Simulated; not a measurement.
Species: Rg I. Configuration: [Hg] 5f14 6p5 6d10 7s1 7d1 (a chosen configuration; the ground configuration is not known).

Calculated with a radial shooting solver on a logarithmic mesh with Libxc functionals: Dirac Kohn-Sham, LDA (Slater exchange, Perdew-Wang correlation), spin-unpolarised, spherical densities, point nucleus; open shells fill j = l - 1/2 first.

Energy parts (hartree):
part                        energy
total                  -46321.6680
kinetic                 66964.9218
electron-nucleus      -129136.7165
Hartree                 16519.7737
exchange-correlation     -669.6469

Orbitals (lengths in bohr, moments of r in powers of bohr; <r^-3> diverges for s and p1/2):
1s1/2: occ. 2; eigenvalue (hartree) -6910.106
2s1/2: occ. 2; eigenvalue (hartree) -1398.182
2p1/2: occ. 2; eigenvalue (hartree) -1353.769
2p3/2: occ. 4; eigenvalue (hartree) -973.6054; <r^-3> 71490
3s1/2: occ. 2; eigenvalue (hartree) -373.2943
3p1/2: occ. 2; eigenvalue (hartree) -353.6621
3p3/2: occ. 4; eigenvalue (hartree) -261.9001; <r^-3> 19340
3d3/2: occ. 4; eigenvalue (hartree) -234.2698; <r^-3> 3504
3d5/2: occ. 6; eigenvalue (hartree) -218.5012; <r^-3> 2350
4s1/2: occ. 2; eigenvalue (hartree) -106.0001
4p1/2: occ. 2; eigenvalue (hartree) -96.81944
4p3/2: occ. 4; eigenvalue (hartree) -70.77588; <r^-3> 5638
4d3/2: occ. 4; eigenvalue (hartree) -57.39537; <r^-3> 998.3
4d5/2: occ. 6; eigenvalue (hartree) -53.17647; <r^-3> 645.2
4f5/2: occ. 6; eigenvalue (hartree) -35.58919; <r^-3> 175.1
4f7/2: occ. 8; eigenvalue (hartree) -34.35294; <r^-3> 158.8
5s1/2: occ. 2; eigenvalue (hartree) -27.32170
5p1/2: occ. 2; eigenvalue (hartree) -23.32180
5p3/2: occ. 4; eigenvalue (hartree) -15.89444; <r^-3> 1599
5d3/2: occ. 4; eigenvalue (hartree) -10.33331; <r^-3> 254.5
5d5/2: occ. 6; eigenvalue (hartree) -9.28442; <r^-3> 160.8
6s1/2: occ. 2; eigenvalue (hartree) -5.00406
6p1/2: occ. 2; eigenvalue (hartree) -3.60540
5f5/2: occ. 6; eigenvalue (hartree) -2.76515; <r^-3> 31.57
5f7/2: occ. 8; eigenvalue (hartree) -2.55014; <r^-3> 28.06
6p3/2: occ. 3; eigenvalue (hartree) -2.09781; <r^-3> 302.1
6d3/2: occ. 4; eigenvalue (hartree) -0.58907; <r^-3> 29.00
7s1/2: occ. 1; eigenvalue (hartree) -0.54289
6d5/2: occ. 6; eigenvalue (hartree) -0.47542; <r^-3> 16.77
7p1/2: occ. 0; eigenvalue (hartree) -0.27145
7p3/2: occ. 0; eigenvalue (hartree) -0.15011; <r^-3> 21.33
7d3/2: occ. 1; eigenvalue (hartree) -0.02662; <r^-3> 0.2629
7d5/2: occ. 0; eigenvalue (hartree) -0.02553; <r^-3> 0.1743
6f5/2: occ. 0; eigenvalue (hartree) -0.00033; <r^-3> 0.0005324
6f7/2: occ. 0; eigenvalue (hartree) -0.00032; <r^-3> 0.0005279

The highest occupied level is 7d3/2 at -0.724 eV. The configuration is held as typed, so some empty levels lie below it. The density falls to 0.001 e/bohr^3 at r = 4.12 bohr.

Cost: the run behind this took 0.36 s of wall time on one thread (processor not recorded).
